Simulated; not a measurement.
N I, 7 electrons, occupied as [He] 2s2 2p3. Calculated with a radial shooting solver on a logarithmic mesh with Libxc functionals: scalar-relativistic Kohn-Sham, MS2 meta-GGA, spin-unpolarised, spherical densities, finite nucleus; meta-GGA in the generalised Kohn-Sham scheme; Fermi nuclear charge, rms radius 2.5582 fm.

Normalised radial functions P(r) = r R(r), r in bohr:

| r | 1s | 2s | 2p |
|---|---|---|---|
| 0.01356 | 0.4349 | 0.0992 | 0.0018 |
| 0.01852 | 0.5737 | 0.1307 | 0.0033 |
| 0.0255 | 0.7522 | 0.1711 | 0.0061 |
| 0.03512 | 0.9683 | 0.2196 | 0.0111 |
| 0.04837 | 1.2158 | 0.2741 | 0.0201 |
| 0.06607 | 1.4690 | 0.3274 | 0.0354 |
| 0.09099 | 1.7039 | 0.3706 | 0.0618 |
| 0.1253 | 1.8566 | 0.3829 | 0.1049 |
| 0.1726 | 1.8590 | 0.3374 | 0.1716 |
| 0.2358 | 1.6680 | 0.2112 | 0.2647 |
| 0.3247 | 1.2821 | -0.0156 | 0.3889 |
| 0.4471 | 0.8012 | -0.3251 | 0.5358 |
| 0.6157 | 0.3803 | -0.6447 | 0.6769 |
| 0.8412 | 0.1289 | -0.8594 | 0.7672 |
| 1.158 | 0.0279 | -0.8800 | 0.7669 |
| 1.595 | 0.0032 | -0.6947 | 0.6559 |
| 2.197 | 0.0002 | -0.4106 | 0.4694 |
| 3.001 | 0.0000 | -0.1769 | 0.2796 |
| 4.133 | 0.0000 | -0.0496 | 0.1285 |
| 5.692 | 0.0000 | -0.0080 | 0.0424 |

1s: eigenvalue -388.24 eV, 0 radial nodes, <r> = 0.229 bohr, 90 % of the charge inside 0.410 bohr. 2s: eigenvalue -19.737 eV, 1 radial node at r = 0.319 bohr, <r> = 1.31 bohr, 90 % of the charge inside 2.09 bohr. 2p: eigenvalue -7.047 eV, 0 radial nodes, <r> = 1.48 bohr, 90 % of the charge inside 2.59 bohr.

Timing: the run behind this took 0.05 s (wall time) on one thread (processor not recorded).
